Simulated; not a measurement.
Geometry optimisation, RKS PBE/6-31G.

Input:

```yaml
crystal:
  periodic: [false, false, false]
  atoms:
    - { symbol: O, position_ang: [0.9564, -1.8891, 0.0941] }
    - { symbol: Si, position_ang: [-0.0956, -0.5168, 0.108] }
    - { symbol: F, position_ang: [-1.5718, -1.0437, -0.3508] }
    - { symbol: S, position_ang: [-0.175, 0.0254, 2.1853] }
    - { symbol: C, position_ang: [0.4398, 0.9237, -0.9327] }
    - { symbol: F, position_ang: [1.64072, 1.39084, -0.55638] }
    - { symbol: Cl, position_ang: [0.52515, 0.46305, -2.64294] }
    - { symbol: H, position_ang: [0.5321, -2.6342, 0.4189] }
    - { symbol: H, position_ang: [-1.2485, 0.9062, 2.0701] }
    - { symbol: H, position_ang: [-0.30505, 1.74311, -0.87715] }
basis:
  gaussian: { orbitals: "6-31G" }
hamiltonian:
  xc: pbe
relax:
  f_tol: 0.015
  max_steps: 40
```

Launched with:

```bash
$ dft run input.yaml --threads 1 --pin off --max-ram 2048MiB --backend cpu --events-out ev --progress --plain --runs-dir out
```

Q: Where does it end, and by what steps?

A: It converged. The force dipped under the threshold on the way, but the program's further checks kept it going. Limits of this set-up: no polarisation functions. After 28 steps the energy has fallen by 0.749 eV; H9 moved furthest, 0.94 Å.

| step | energy less start (eV) | largest force component (eV/Å) | accepted |
| --- | --- | --- | --- |
| 0 | 0.0000 | 3.602 | yes |
| 1 | -0.5559 | 1.231 | yes |
| 2 | -0.6719 | 0.662 | yes |
| 3 | -0.6963 | 0.457 | yes |
| 4 | -0.7122 | 0.203 | yes |
| 5 | -0.7216 | 0.226 | yes |
| 6 | -0.7320 | 0.117 | yes |
| 7 | -0.7346 | 0.216 | yes |
| 8 | -0.7355 | 0.361 | yes |
| 9 | -0.7390 | 0.110 | yes |
| 10 | -0.7403 | 0.142 | yes |
| 11 | -0.7408 | 0.346 | yes |
| 12 | -0.7396 | 0.280 | no |
| 13 | -0.7464 | 0.068 | yes |
| 14 | -0.7470 | 0.053 | yes |
| 15 | -0.7475 | 0.043 | yes |
| 16 | -0.7475 | 0.135 | no |
| 17 | -0.7479 | 0.023 | yes |
| 18 | -0.7479 | 0.029 | yes |
| 19 | -0.7453 | 0.351 | no |
| 20 | -0.7485 | 0.024 | yes |
| 21 | -0.7487 | 0.098 | yes |
| 22 | -0.7488 | 0.072 | yes |
| 23 | -0.7490 | 0.012 | yes |
| 24 | -0.7490 | 0.024 | yes |
| 25 | -0.7491 | 0.027 | yes |
| 26 | -0.7491 | 0.019 | yes |
| 27 | -0.7492 | 0.017 | yes |
| 28 | -0.7492 | 0.012 | yes |

```xyz
10
Properties=species:S:1:pos:R:3
O 0.756 -1.797 -0.095
Si -0.193 -0.402 0.150
F -1.836 -0.685 -0.238
S -0.165 0.399 2.237
C 0.505 0.921 -1.060
F 1.797 1.294 -0.585
Cl 0.647 0.239 -2.799
H 0.802 -2.539 0.545
H -1.500 0.113 2.506
H -0.115 1.825 -1.144
```

The run took 3.1 min on 1 thread of Arm Neoverse V1, with other jobs on the host, peak memory 0.21 GiB.
